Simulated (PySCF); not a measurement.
H2BF3S (SMILES FB(F)F.S), singlet, geometry from GFN2-xTB; CISD/cc-pVDZ run with PySCF.

The PySCF input:
```python
from pyscf import gto, scf, ci

mol = gto.Mole()
mol.atom = '''
    B     0.56914598    0.49601727   -0.01603552
    F     1.51009080   -0.19904397   -0.62570945
    F     0.63466808    0.58430020    1.30749918
    F     0.00402732    1.49856714   -0.66257542
    S    -1.21730826   -1.08038600   -0.10644700
    H    -0.72541624   -1.79692054    0.90435850
    H    -1.98245726   -0.35140030    0.70604247
'''
mol.basis = 'cc-pvdz'
mol.verbose = 4
mol.max_memory = 1800
mol.build()

mf = scf.RHF(mol)
mf.kernel()

myci = ci.CISD(mf, frozen=9)
myci.kernel()
print('E(CISD) = %.10f' % myci.e_tot)
```

Predict the main parts of the log of this PySCF run.


```
PySCF version 2.14.0

[INPUT] verbose = 4
[INPUT] num. atoms = 7
[INPUT] num. electrons = 50
[INPUT] charge = 0
[INPUT] spin (= nelec alpha-beta = 2S) = 0
[INPUT] symmetry False subgroup None
[INPUT] Mole.unit = angstrom
[INPUT] Symbol           X                Y                Z      unit          X                Y                Z       unit  Magmom
[INPUT]  1 B      0.569145980000   0.496017270000  -0.016035520000 AA    1.075530027097   0.937336793354  -0.030302741065 Bohr   0.0
[INPUT]  2 F      1.510090800000  -0.199043970000  -0.625709450000 AA    2.853658035225  -0.376138590046  -1.182419494052 Bohr   0.0
[INPUT]  3 F      0.634668080000   0.584300200000   1.307499180000 AA    1.199348851204   1.104167352529   2.470815358293 Bohr   0.0
[INPUT]  4 F      0.004027320000   1.498567140000  -0.662575420000 AA    0.007610531816   2.831881473873  -1.252086080669 Bohr   0.0
[INPUT]  5 S     -1.217308260000  -1.080386000000  -0.106447000000 AA   -2.300379220571  -2.041633648814  -0.201155676782 Bohr   0.0
[INPUT]  6 H     -0.725416240000  -1.796920540000   0.904358500000 AA   -1.370838019912  -3.395687688206   1.708989883422 Bohr   0.0
[INPUT]  7 H     -1.982457260000  -0.351400300000   0.706042470000 AA   -3.746301275056  -0.664050327090   1.334226900611 Bohr   0.0

nuclear repulsion = 231.448092796533
number of shells = 31
number of NR pGTOs = 159
number of NR cGTOs = 84
basis = cc-pvdz
ecp = {}

******** <class 'pyscf.scf.hf.RHF'> ********
method = RHF
initial guess = minao
damping factor = 0
level_shift factor = 0
DIIS = <class 'pyscf.scf.diis.CDIIS'>
diis_start_cycle = 1
diis_space = 8
diis_damp = 0
SCF conv_tol = 1e-09
SCF conv_tol_grad = None
SCF max_cycles = 50
direct_scf = True
direct_scf_tol = 1e-13
Set gradient conv threshold to 3.16228e-05
Initial guess from minao.
init E= -722.275596891507
  HOMO = -0.344173228341977  LUMO = 0.0970967209970972  gap/eV = 12.00757
cycle= 1 E= -721.776920650866  delta_E= 0.499  |g|= 0.727  |ddm|= 2.22
  HOMO = -0.460341710208305  LUMO = 0.102514399400389  gap/eV = 15.31609
cycle= 2 E= -721.866423894372  delta_E= -0.0895  |g|= 0.374  |ddm|= 0.727
  HOMO = -0.441967762325741  LUMO = 0.125753664278293  gap/eV = 15.44849
cycle= 3 E= -721.888609610354  delta_E= -0.0222  |g|= 0.0483  |ddm|= 0.199
  HOMO = -0.437939955781784  LUMO = 0.134400298872837  gap/eV = 15.57417
cycle= 4 E= -721.889478564352  delta_E= -0.000869  |g|= 0.0108  |ddm|= 0.0584
  HOMO = -0.439019846424067  LUMO = 0.134229228056927  gap/eV = 15.59890
cycle= 5 E= -721.889539616573  delta_E= -6.11e-05  |g|= 0.00253  |ddm|= 0.0164
  HOMO = -0.439336060853628  LUMO = 0.134254679368699  gap/eV = 15.60820
cycle= 6 E= -721.889544252102  delta_E= -4.64e-06  |g|= 0.000492  |ddm|= 0.00508
  HOMO = -0.439268307874425  LUMO = 0.134330202556141  gap/eV = 15.60841
cycle= 7 E= -721.889544379127  delta_E= -1.27e-07  |g|= 0.000125  |ddm|= 0.000848
  HOMO = -0.439278206564234  LUMO = 0.134328343981023  gap/eV = 15.60863
cycle= 8 E= -721.889544385688  delta_E= -6.56e-09  |g|= 4.18e-05  |ddm|= 0.000189
  HOMO = -0.439277912620067  LUMO = 0.134329005568979  gap/eV = 15.60864
cycle= 9 E= -721.88954438616  delta_E= -4.72e-10  |g|= 1.19e-05  |ddm|= 3.8e-05
  HOMO = -0.439276371371903  LUMO = 0.13432984654041  gap/eV = 15.60862
Extra cycle  E= -721.889544386216  delta_E= -5.64e-11  |g|= 5.54e-06  |ddm|= 1.38e-05
converged SCF energy = -721.889544386216

******** <class 'pyscf.ci.cisd.RCISD'> ********
CISD nocc = 16, nmo = 75
frozen orbitals 9
max_cycle = 50
direct = 0
conv_tol = 1e-09
max_cycle = 50
max_space = 12
lindep = 0
nroots = 1
Init t2, MP2 energy = -0.787410047925934
RCISD converged
E(RCISD) = -722.588196850386  E_corr = -0.6986524641695695
E(CISD) = -722.5881968504
```
